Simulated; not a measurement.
Rb IV, configuration [Ar] 3d10 4s2 4p3.5 5p0.5 (fractional occupations, a model configuration). Calculated with a radial shooting solver on a logarithmic mesh with Libxc functionals: scalar-relativistic Kohn-Sham, exchange-only B88, spin-polarised, spherical densities, point nucleus; open shells are filled with parallel spins first (spin-orbit coupling, left out, can overturn this in heavy ions).

Unscreened Slater integrals over Kohn-Sham orbitals (hartree). They are taken over the spin-up orbitals. Empty in this configuration: 4d.

\begin{tabular}{lr}
integral & value \\ \hline
F0(5p,5p) & 0.24326 \\
F2(5p,5p) & 0.13194 \\
F0(5p,4p) & 0.30464 \\
F2(5p,4p) & 0.085576 \\
G0(5p,4p) & 0.019384 \\
G2(5p,4p) & 0.025843 \\
F0(5p,4s) & 0.30945 \\
G1(5p,4s) & 0.029531 \\
F0(5p,3d) & 0.33438 \\
F2(5p,3d) & 0.033858 \\
G1(5p,3d) & 0.010119 \\
G3(5p,3d) & 0.0099427 \\
F0(5p,4d) & 0.28907 \\
F2(5p,4d) & 0.10909 \\
G1(5p,4d) & 0.052836 \\
G3(5p,4d) & 0.044989 \\
F0(4p,4p) & 0.58055 \\
F2(4p,4p) & 0.30827 \\
F0(4p,4s) & 0.61253 \\
G1(4p,4s) & 0.41524 \\
F0(4p,3d) & 0.74894 \\
F2(4p,3d) & 0.16903 \\
G1(4p,3d) & 0.056848 \\
G3(4p,3d) & 0.053513 \\
F0(4p,4d) & 0.48295 \\
F2(4p,4d) & 0.23521 \\
G1(4p,4d) & 0.28589 \\
G3(4p,4d) & 0.17514 \\
F0(4s,4s) & 0.65161 \\
F0(4s,3d) & 0.82673 \\
G2(4s,3d) & 0.072137 \\
F0(4s,4d) & 0.49966 \\
G2(4s,4d) & 0.19670 \\
F0(3d,3d) & 1.7445 \\
F2(3d,3d) & 0.84291 \\
F4(3d,3d) & 0.53192 \\
F0(3d,4d) & 0.56937 \\
F2(3d,4d) & 0.095144 \\
F4(3d,4d) & 0.040313 \\
G0(3d,4d) & 0.033411 \\
G2(3d,4d) & 0.035635 \\
G4(3d,4d) & 0.026297 \\
F0(4d,4d) & 0.42437 \\
F2(4d,4d) & 0.21850 \\
F4(4d,4d) & 0.14409 \\
\end{tabular}

Derived for the open shells (J is the average intra-shell exchange parameter used in DFT+U). 4p: J = F2/5 = 0.06165 hartree. 5p: J = F2/5 = 0.02639 hartree.

Cost: the run behind this took 0.12 s on one thread (processor not recorded).
